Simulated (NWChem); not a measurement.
```tsv
	SMILES	formula	geometry optimised at
A	c1nnco1	C2H2N2O	PBE0/def2-SVP
B	C(F)(=C=CCl)F	C3HClF2	PBE-D3(BJ)/def2-SVP
C	CC#C[SiH2]N	C3H7NSi	B3LYP/6-31G* (spherical d)
D	NC[SiH2]Cl	CH6ClNSi	PBE0/def2-SVP
```

Q: Rank by solvation free energy in water, lowest first, as NWChem gives it at B3LYP/def2-SVP with SMD on gas-phase geometries. Flexible species stand in one conformer each, which need not be the lowest.

A: A (-6.8 kcal/mol), D (-2.4 kcal/mol), C (-1.2 kcal/mol), B (2.3 kcal/mol)
